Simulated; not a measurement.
Results of a calculation; reference values are marked as such.
Ra3+, 85 electrons, occupied as [Xe] 4f14 5d8 6s2 6p5 6d2 (not the ground configuration). Code: a radial shooting solver on a logarithmic mesh with Libxc functionals. Model: scalar-relativistic Kohn-Sham, PBE, spin-unpolarised, spherical densities, finite nucleus; Fermi nuclear charge, rms radius 5.7211 fm.

Local quantities along the radius. ELF = 1/(1 + alpha^2) is the electron localisation function; alpha = (tau - tau_W)/tau_unif compares the Pauli kinetic energy density with that of the uniform gas; r v_xc is r times the local exchange-correlation potential (hartree bohr); s = |grad rho|/(2 (3 pi^2)^(1/3) rho^(4/3)) is the reduced gradient; -r V(r) is the screened charge that the Kohn-Sham potential presents (atomic units). tau is taken from the large components.

r (bohr)	ELF	alpha	r v_xc	s	-r V(r)
0.0008979	1.000	0.02086	-0.1526	0.9756	87.52
0.001217	0.999	0.02346	-0.1740	0.8437	87.32
0.001649	0.999	0.02742	-0.2029	0.7481	87.05
0.002235	0.999	0.03370	-0.2400	0.6832	86.68
0.003029	0.998	0.04418	-0.2849	0.6453	86.20
0.004105	0.996	0.06289	-0.3363	0.6325	85.56
0.005564	0.990	0.09937	-0.3909	0.6442	84.71
0.00754	0.969	0.1782	-0.4432	0.6791	83.60
0.01022	0.883	0.3640	-0.4859	0.7257	82.18
0.01385	0.618	0.7863	-0.5149	0.7311	80.35
0.01877	0.356	1.345	-0.5376	0.5812	78.03
0.02544	0.404	1.215	-0.6147	0.3394	75.17
0.03448	0.659	0.7199	-0.7682	0.2893	71.68
0.04672	0.736	0.5991	-0.8802	0.3968	67.42
0.06332	0.504	0.9926	-0.8994	0.4744	62.37
0.08651	0.369	1.308	-0.9432	0.2727	56.39
0.1172	0.654	0.7271	-1.174	0.2377	49.95
0.1589	0.628	0.7690	-1.227	0.4362	42.96
0.2153	0.297	1.540	-1.123	0.3227	35.63
0.2919	0.626	0.7737	-1.416	0.1800	28.53
0.3955	0.669	0.7035	-1.472	0.4323	21.97
0.5361	0.336	1.406	-1.230	0.5230	16.56
0.7265	0.563	0.8819	-1.291	0.3727	12.42
0.9846	0.523	0.9553	-1.215	0.6167	9.148
1.334	0.305	1.508	-1.047	0.5735	6.744
1.808	0.609	0.8008	-1.101	0.5861	5.258
2.451	0.467	1.069	-0.9452	1.063	4.285
3.322	0.106	2.911	-0.6552	2.029	3.718
4.502	0.011	9.567	-0.4748	4.618	3.481
6.101	0.000	52.61	-0.2462	15.59	3.246

On this mesh the ELF has minima near r = 0.022, 0.074, 0.22, 0.54, 1.3 bohr, which separate the shells, and maxima near 0.047 (0.74), 0.14 (0.71), 0.34 (0.72), 0.85 (0.63), 2.1 (0.61).

Self-consistent cycle (total energy in hartree, residual of the potential): 1: -24935.62411, 2e+01; 2: -24951.83551, 1e+01; 3: -24955.51761, 1e+00; 4: -24955.25679, 4e-01; 5: -24955.27044, 1e-01; 6: -24955.27892, 1e-02; 7: -24955.27903, 7e-04; 8: -24955.27903, 3e-04; 9: -24955.27903, 3e-05; 10: -24955.27903, 1e-05; 11: -24955.27903, 3e-06; 12: -24955.27903, 1e-07; 13: -24955.27903, 2e-08.

Run time: the calculation behind this needed 0.21 s on one thread (processor not recorded).
